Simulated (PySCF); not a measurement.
**Computed properties of C₅H₇F, SMILES C(=C/F)/C1CC1**

C₅H₇F, SMILES F/C=C\C1CC1. The structure is a stationary point at B3LYP-D3(BJ)/def2-SVP. The structure was generated by enumeration; whether it is a known compound was not checked. Other conformers were not sampled. All values are computed for the isolated molecule unless a solvent is named; none is compared with measurement here.

**Structure.** The optimised structure has Cs symmetry. All 33 harmonic modes at B3LYP-D3(BJ)/def2-SVP (PySCF) are real, so it is a minimum. With heavy atoms numbered as in [F:1]/[CH:2]=[CH:3]\[CH:4]1[CH2:5][CH2:6]1, the shortest bond between them is C2–C3 at 1.333 Å and the longest C4–C5 at 1.516 Å.

**Vibrations.** The strongest infrared lines (harmonic, unscaled, degenerate partners summed) lie at 969 cm⁻¹ (41 km/mol, C 58 %, H 42 %), 1755 cm⁻¹ (39 km/mol, C 93 %), 1039 cm⁻¹ (37 km/mol, H 55 %, C 29 %, F 16 %). The softest mode is at 70 cm⁻¹ and the zero-point energy is 67.1 kcal/mol.

**Electronic structure.** CAM-B3LYP/def2-TZVP (PySCF) places the frontier levels at -8.10 and 1.60 eV, a gap of 9.70 eV, and gives a dipole moment of 1.48 D and a mean polarisability of 59.9 bohr³. PBE/def2-TZVP (PySCF) at the same geometry gives -5.61 and -0.51 eV, so its gap is 4.60 eV narrower. An orbital gap is neither the optical nor the fundamental gap.

**Excitations.** TDA-ωB97X/def2-SVPD (PySCF) has S1 at 7.07 eV (175 nm, f = 0.031, weak); the most intense of the 10 singlets computed lies at 7.50 eV (f = 0.79). T1 (TDA) is at 4.32 eV, 2.75 eV under S1. TDA-PBE/def2-SVPD (PySCF) puts S1 at 5.91 eV. No vertical singlet excitation falls in the visible range (under 3.1 eV).

**NMR.** GIAO shifts at KT2/pcSseg-1 (PySCF) (non-relativistic, atoms alike by connectivity averaged): ¹³C from 11.8 to 151.5 ppm against TMS; ¹H from 0.8 to 7.1 ppm against TMS; ¹⁹F at -158.1 ppm against CFCl3.

**Solvation.** SMD-PBE0/def2-SVP (PySCF) gives -0.3 kcal/mol in water, -4.2 kcal/mol in tetrahydrofuran, -4.0 kcal/mol in N,N-dimethylformamide (1 M in both phases, gas-phase geometry).
